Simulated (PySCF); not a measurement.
From one molecule to another.

First species: C6H8F4O.
SMILES: `CC(C)[C@@H](F)C(F)(F)C(=O)F`

Second species: C8H14Si.
Numbering: `[CH:1]#[C:2][C@@:3]([CH3:4])([SiH2:5][CH3:6])[C:7](=[CH2:8])[CH3:9]` (hydrogens: H10 on C1; H11, H12, H13 on C4; H14, H15 on Si5; H16, H17, H18 on C6; H19, H20 on C8; H21, H22, H23 on C9)

Levels: PBE0/pcSseg-1 for dipole moment, HOMO energy, LUMO energy and HOMO–LUMO gap; GFN2-xTB for rotational constant A and rotational constant C. Geometries: GFN2-xTB. Each species is one conformer at its optimised geometry, gas phase, non-relativistic unless stated. Electronic properties by PySCF.

Dipoles, sizes and rotational constants follow the conformer. The torsions of the flexible species, by atom-mapped SMILES:
- `[CH3:1][CH:2]([CH3:3])[C@@H:4]([F:5])[C:6]([F:7])([F:8])[C:9](=[O:10])[F:11]`: C1–C2–C4–F5 -56°, C2–C4–C6–F7 138°, C4–C6–C9–O10 90°
- `[CH:1]#[C:2][C@@:3]([CH3:4])([SiH2:5][CH3:6])[C:7](=[CH2:8])[CH3:9]`: C2–C3–Si5–C6 63°, C2–C3–C7–C8 -22°

Values for the first species:

| Quantity | Value |
| --- | --- |
| Dipole moment | 2.92 D |
| HOMO energy | -9.45 eV |
| LUMO energy | -1.36 eV |
| HOMO–LUMO gap | 8.09 eV |
| Rotational constant A | 1.621 GHz |
| Rotational constant C | 0.795 GHz |

(1) Estimate the same properties for the second species, and the change in each.

## Answers

(1) 
| property | first | second | second less first |
| --- | --- | --- | --- |
| dipole moment | 2.92 D | 0.63 D | -2.29 D |
| HOMO energy | -9.45 eV | -6.84 eV | +2.61 eV |
| LUMO energy | -1.36 eV | 0.30 eV | +1.66 eV |
| HOMO–LUMO gap | 8.09 eV | 7.14 eV | -0.95 eV |
| rotational constant A | 1.621 GHz | 1.394 GHz | -0.227 GHz |
| rotational constant C | 0.795 GHz | 1.080 GHz | +0.285 GHz |

On the first: In atomic units the dipole is 1.15 e·bohr (1 au = 2.5417 D).

On the second: The dipole matches unit charges of opposite sign 0.13 Å apart (1 e·Å = 4.8032 D). A dipole of 0.63 D is allowed in C1, and pure rotational transitions are dipole-allowed.

Of two timed runs behind this (PBE0/pcSseg-1 NMR shielding; inputs of 19 to 23 atoms), the shorter took 47 s of wall time and the longer 2 min, on one thread of Arm Neoverse N1 or Arm Neoverse V1. The hosts were shared, so the times are rough.
